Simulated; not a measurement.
I3+, 50 electrons, occupied as [Kr] 4d10 5s2 5p2 (the NIST ground configuration).

All-electron calculation, scalar-relativistic Kohn-Sham, HCTH/407, spin-polarised, spherical densities, finite nucleus; open shells are filled with parallel spins first (spin-orbit coupling, left out, can overturn this in heavy ions); Fermi nuclear charge, rms radius 4.75 fm. Program: a radial shooting solver on a logarithmic mesh with Libxc functionals.

Energy parts (hartree):
total: -7118.40667
kinetic: 7470.60198
electron-nucleus: -17162.76820
Hartree: 2758.45736
exchange-correlation: -184.69781

Orbitals (lengths in bohr, moments of r in powers of bohr; r(max) is where P^2 peaks):
orbital  occ.  eigenvalue (hartree)      <r>   r(max)
1s up       1             -1212.955  0.02724  0.01755
1s down     1             -1212.951  0.02724  0.01755
2s up       1             -188.6905   0.1172  0.09915
2s down     1             -188.6887   0.1172  0.09915
2p up       3             -169.5936   0.1025  0.07947
2p down     3             -169.5904   0.1025  0.07947
3s up       1             -39.10373   0.3139   0.2856
3s down     1             -39.10075   0.3139   0.2856
3p up       3             -32.90613   0.3118   0.2793
3p down     3             -32.90267   0.3118   0.2793
3d up       5             -23.61696   0.2881   0.2313
3d down     5             -23.61364   0.2880   0.2313
4s up       1              -7.87240   0.7387   0.6799
4s down     1              -7.86681   0.7387   0.6801
4p up       3              -5.92418   0.7897   0.7138
4p down     3              -5.91864   0.7892   0.7142
4d up       5              -3.07544   0.9134   0.7750
4d down     5              -3.06430   0.9077   0.7750
5s up       1              -1.75463    1.822    1.656
5s down     1              -1.66241    1.843    1.633
5p up       2              -1.30486    2.085    1.880
5p down     0              -1.22384    2.184    1.880

The highest occupied level is 5p up at -35.507 eV. The electron density at the nucleus is 2.567e+05 e/bohr^3 (large components only). Spin moment in Bohr magnetons: 2.

Time and hardware: the calculation behind this needed 0.39 s on one thread (processor not recorded).
